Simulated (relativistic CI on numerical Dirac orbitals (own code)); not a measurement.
**Sensitivity of the levels of Po8+ to α**

Calculated at this level of theory: Dirac-Coulomb-Breit CI, separate exchange-only KLI orbitals for each configuration, derivatives by finite differences, unscaled Slater integrals, QED left out (own radial code, finite nucleus).

CI space (outside the closed core [Kr] 4d10 4f14 5s2): 5p6.5d8, 5p6.5d7.6s, 5p6.5d7.5f, 5p5.5d9, 5p6.5d6.6s2, 5p6.5d7.6p, 5p4.5d10, 5p6.5d7.6d. Levels of other configurations are missing.

With x = (α/α₀)² − 1 an excitation energy changes as ω = ω₀ + qx; K = 2q/ω₀ is the relative enhancement. Terms are leading LS components, so labels can repeat.

Lowest level 5p6.5d8 3F_4.

```tsv
Level	ω₀ (cm⁻¹)	q (cm⁻¹)	K
5p6.5d8 1D_2	11048	-1267	-0.229
5p6.5d8 3F_3	27233	27700	2.03
5p6.5d8 3P_0	31056	3729	0.24
5p6.5d8 3P_2	38029	28530	1.5
5p6.5d8 3P_1	44103	27140	1.23
5p6.5d8 1G_4	49458	25850	1.05
5p6.5d8 1D_2	64342	54630	1.7
5p6.5d8 1S_0	97994	51950	1.06
5p6.5d7.6s 5F_5	248185	-136000	-1.1
5p6.5d7.6s 5F_4	260055	-129500	-0.996
5p6.5d7.6s 3P_2	269600	-134600	-0.999
5p6.5d7.6s 5F_3	271516	-126700	-0.933
5p6.5d7.6s 3D_1	273003	-130600	-0.957
5p6.5d7.6s 5F_2	277271	-122400	-0.883
5p6.5d7.6s 5F_4	279145	-109700	-0.786
5p6.5d7.6s 5P_3	282730	-109700	-0.776
5p6.5d7.6s 5P_1	290068	-106300	-0.733
5p6.5d7.6s 3G_5	291363	-110900	-0.761
5p6.5d7.6s 3F_3	293883	-104700	-0.712
5p6.5d7.6s 3F_2	296395	-107900	-0.728
5p6.5d7.6s 3H_4	297021	-105500	-0.71
5p6.5d7.6s 1P_1	300675	-104900	-0.698
5p6.5d7.6s 3P_2	301315	-102200	-0.678
```

At this charge configurations can still be misplaced by up to about 7 % of their energy. Terms inside the open d or f shell come out too wide with unscaled integrals, by 10 to 20 % near the neutral atom and by less at high charge. Levels and lines within the n = 5 or 6 shells can be off by up to 10 % or somewhat more, and those that change n by about 2 %, since core polarisation is missing.
